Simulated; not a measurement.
`BCCBr` + H₂O → `BCCO` + HBr  (formal hydrolysis of a C–Br bond)

Isolated molecules relaxed with PBE0-D4/def2-TZVP; ΔE leaves out vibrations. CBS: MP2 limit from def2 TZ/QZ plus the TZ coupled-cluster correction, frozen cores. This one scheme is used for every species. DFT in def2-TZVPP. For Br outer-core shells are correlated without core-valence functions, which leaves a few kJ/mol of doubt a bond. Scalar relativity is left out up to krypton. Each species was taken in one conformer, which may not be the lowest.

CCSD(T)/CBS gives +10.1 kcal/mol.

(1) Another level gave +8.9 kcal/mol. Which?
A. MP2/def2-TZVPP
B. ωB97M-V/def2-TZVPP
C. HF/def2-TZVPP
D. CCSD(T)/def2-TZVPP

Largest T1 diagnostic among the species: 0.010.

Answers

(1) D. CCSD(T)/def2-TZVPP 8.9, ωB97M-V 7.8, MP2/def2-TZVPP 11.0, HF/def2-TZVPP 6.0 kcal/mol.

In def2-TZVPP, CCSD(T) changes the Hartree–Fock value by +2.9 kcal/mol (the triples alone add +0.5 kcal/mol) and MP2 changes it by +5.0 kcal/mol. The D4 term adds +1.4 kcal/mol with B3LYP and +0.7 kcal/mol with PBE0; it sums over pairs of atoms, weighted by their polarisabilities, and B3LYP, whose exchange is more repulsive, gets the larger term.

B3LYP here is the variant with VWN-RPA as its local correlation; programs differ in this.

CCSD(T)/CBS has its own doubt, a few kJ/mol and more with outer-core shells, so smaller differences from it don't rank the levels.

Wall times of runs on species here (2 to 11 atoms): PBE0-D4/def2-TZVPP single point (4 runs), 0.2 to 2.8 s each; CCSD(T)/def2-TZVPP single point (4 runs), 0.3 s to 2.1 min each. They ran on 2 to 4 threads of various AMD EPYC, Arm Neoverse and Intel Xeon processors (where recorded). Some hosts were shared with other jobs. The program was a development build.
